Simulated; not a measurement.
Values are calculated unless marked as measured or tabulated.
Q: Lr2+, configuration [Rn] 5f14 7s1. Code: a radial shooting solver on a logarithmic mesh with Libxc functionals. Model: scalar-relativistic Kohn-Sham, PBE, spin-polarised, spherical densities, finite nucleus; open shells are filled with parallel spins first (spin-orbit coupling, left out, can overturn this in heavy ions); Fermi nuclear charge, rms radius 5.95 fm (estimated from 0.836 A^(1/3) + 0.57 fm). Some entries of the table are withheld. Estimate them.

orbital  occ.  eigenvalue (hartree)  <1/r> (bohr^-1)
1s up       1             -5650.734            153.0
1s down     1             -5650.734            153.0
2s up       1             -1106.162            36.15
2s down     1             -1106.162            36.15
2p up       3             -876.3412            27.99
2p down     3             -876.3410            27.99
3s up       1             -289.4228            13.14
3s down     1             -289.4227            13.14
3p up       3             -227.1952            10.90
3p down     3             -227.1951            10.90
3d up       5             -182.4227            9.952
3d down     5             -182.4226            9.952
4s up       1             -78.80869            5.761
4s down     1             -78.80844            5.761
4p up       3             -58.58447            4.888
4p down     3             -58.58415            4.888
4d up       5             -41.51777            4.402
4d down     5             -41.51741            4.402
4f up       7             -24.59609            4.060
4f down     7             -24.59581            4.060
5s up       1             -18.88725            2.685
5s down     1             -18.88703            2.685
5p up       3             -12.34362            2.259
5p down     3             -12.34341            2.259
5d up       5              -6.41580            1.903
5d down     5              -6.41529            1.903
6s up       1              -3.20431            1.137
6s down     1              -3.20172            1.138
6p up       3              -1.70107           0.8625
6p down     3              -1.69325           0.8663
5f up       7              -1.03931              (1)
5f down     7              -1.03694              (2)
7s up       1              -0.68429           0.4195
7s down     0              -0.64909           0.4247
6d up       0              -0.58118           0.5187
6d down     0              -0.55523           0.5296
7p up       0              -0.43723           0.3137

A: 
(1) 5f up <1/r> (bohr^-1): 1.348
(2) 5f down <1/r> (bohr^-1): 1.351

Run time: the run behind this took 0.37 s on one thread (processor not recorded).
